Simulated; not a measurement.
Two structures of C2H10SSi, closed shell, reached by relaxing down either side of one saddle point (PBE0-D4/def2-TZVP). Energies are electronic, without zero-point energy. Basis: def2-TZVPP and def2-QZVPP; cores frozen in the correlated methods. Extrapolation: Hartree–Fock as exp(−7.88 √X), correlation as X^−2.97. First:

```
14
angstrom
Si -0.4449 -0.5844 -0.8488
C 0.8091 -1.6399 0.0506
H -0.8566 -1.2537 -2.1162
H -1.6785 -0.4578 -0.0134
C 0.2291 1.1201 -1.2200
H -0.7403 2.3365 2.4097
S -0.3890 1.1235 2.8622
H 1.1128 -1.1605 0.9845
H 1.7030 -1.7830 -0.5618
H 0.4016 -2.6253 0.2869
H -0.5164 1.7416 -1.7213
H 1.1062 1.0562 -1.8691
H 0.5284 1.6187 -0.2948
H -1.2645 0.5080 2.0512
```

Second:

Si1  (-1.440, 0.606, -0.330)
C2  (1.682, -1.725, 0.704)
H3  (-1.381, -0.875, -0.447)
H4  (-2.776, 1.051, -0.807)
C5  (-0.076, 1.419, -1.305)
H6  (1.140, -0.970, 1.274)
S7  (-1.156, 1.194, 1.714)
H8  (2.578, -2.020, 1.248)
H9  (1.967, -1.320, -0.268)
H10  (1.042, -2.595, 0.557)
H11  (-0.158, 1.153, -2.361)
H12  (0.903, 1.095, -0.944)
H13  (-0.134, 2.506, -1.221)
H14  (-2.191, 0.480, 2.185)
(Å)

(1) Which bonds change from the first to the second?

(2) Give the saddle point's structure and its height above each. (Judge from chemistry; the value comes from the calculation.)

The T1 diagnostic stays at or below 0.011.

Results:

(1) C₂H₈Si (C[SiH2]C) + H₂S → CH₆SSi ([CH3][SiH2][SH]) + CH₄; bonds formed: Si1–S7, C2–H6; bonds broken: Si1–C2, H6–S7.

(2) Computed: 55.03 kcal/mol above the first and 70.19 kcal/mol above the second (CCSD(T) at an estimated basis limit (MP2 extrapolated from triple and quadruple zeta, plus CCSD(T) − MP2 in triple zeta)).
| atom | x (Å) | y (Å) | z (Å) |
| --- | --- | --- | --- |
| Si1 | -0.6265 | -0.1221 | -0.4478 |
| C2 | 0.8485 | -1.3667 | 0.5311 |
| H3 | -0.4795 | -1.1639 | -1.5276 |
| H4 | -2.0251 | -0.3392 | -0.0156 |
| C5 | -0.0067 | 1.4340 | -1.2598 |
| H6 | 0.3478 | -0.2950 | 1.0533 |
| S7 | -0.4057 | 1.1787 | 1.7888 |
| H8 | 1.4005 | -1.3914 | 1.4783 |
| H9 | 1.5707 | -1.3053 | -0.2813 |
| H10 | 0.2455 | -2.2718 | 0.4659 |
| H11 | 0.0020 | 1.3199 | -2.3462 |
| H12 | 1.0139 | 1.6436 | -0.9274 |
| H13 | -0.6224 | 2.2865 | -0.9702 |
| H14 | -1.2629 | 0.3928 | 2.4585 |

Labels in which every atom is bracketed show which atoms are joined, not bond orders.

For scale, one of the runs: CCSD(T)/def2-TZVPP, 286 basis functions, launched by `dft run in.yaml --threads 8 --pin off --events-out ev --progress --plain --max-ram 19148MiB`. Time: 91 s of wall clock on 8 CPU threads of an Arm Neoverse V2; the host was shared. Peak host memory: 8.3 GiB.
